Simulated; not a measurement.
Results of a calculation; reference values are marked as such.
The mean radii <r> (bohr) of the occupied orbitals of an atom or ion are listed with their occupations. Code: a radial shooting solver on a logarithmic mesh with Libxc functionals. Model: scalar-relativistic Kohn-Sham, B86b exchange with PBE correlation, spin-polarised, spherical densities, finite nucleus; Fermi nuclear charge, rms radius of each element as measured or else 0.836 A^(1/3) + 0.57 fm.

| orbital | occ. | <r> |
|---|---|---|
| 1s down | 1 | 0.01105 |
| 1s up | 1 | 0.01105 |
| 2s up | 1 | 0.04635 |
| 2s down | 1 | 0.04635 |
| 2p up | 3 | 0.04520 |
| 2p down | 3 | 0.04520 |
| 3s up | 1 | 0.1202 |
| 3s down | 1 | 0.1202 |
| 3p up | 3 | 0.1278 |
| 3p down | 3 | 0.1278 |
| 3d up | 5 | 0.1173 |
| 3d down | 5 | 0.1173 |
| 4s up | 1 | 0.2572 |
| 4s down | 1 | 0.2572 |
| 4p up | 3 | 0.2835 |
| 4p down | 3 | 0.2835 |
| 4d up | 5 | 0.2927 |
| 4d down | 5 | 0.2927 |
| 4f up | 7 | 0.2805 |
| 4f down | 7 | 0.2805 |
| 5s up | 1 | 0.5155 |
| 5s down | 1 | 0.5155 |
| 5p up | 3 | 0.5894 |
| 5p down | 3 | 0.5894 |
| 5d up | 5 | 0.6746 |
| 5d down | 5 | 0.6745 |
| 6s up | 1 | 1.111 |
| 6s down | 1 | 1.107 |
| 6p up | 3 | 1.403 |
| 6p down | 3 | 1.393 |
| 5f up | 7 | 0.8983 |
| 5f down | 7 | 0.8926 |
| 6d up | 2 | 2.082 |
| 7d up | 1 | 5.387 |

Name the element and its charge. Open shells, if any, are filled with parallel spins first.

Answer. Z = 105, dubnium, charge +2: Db2+ in [Rn] 5f14 6d2 7d1. The 1s radius gives Z: for a bare nucleus <r> = (2 gamma + 1)/(2Z) with gamma = sqrt(1 - (Z/c)^2), 0.01088 bohr for Z = 105, and screening makes it slightly larger (0.01105 here). The occupations add up to 103, and the charge is Z minus that.

The calculation behind this took 0.51 s of wall time on one thread (processor not recorded).
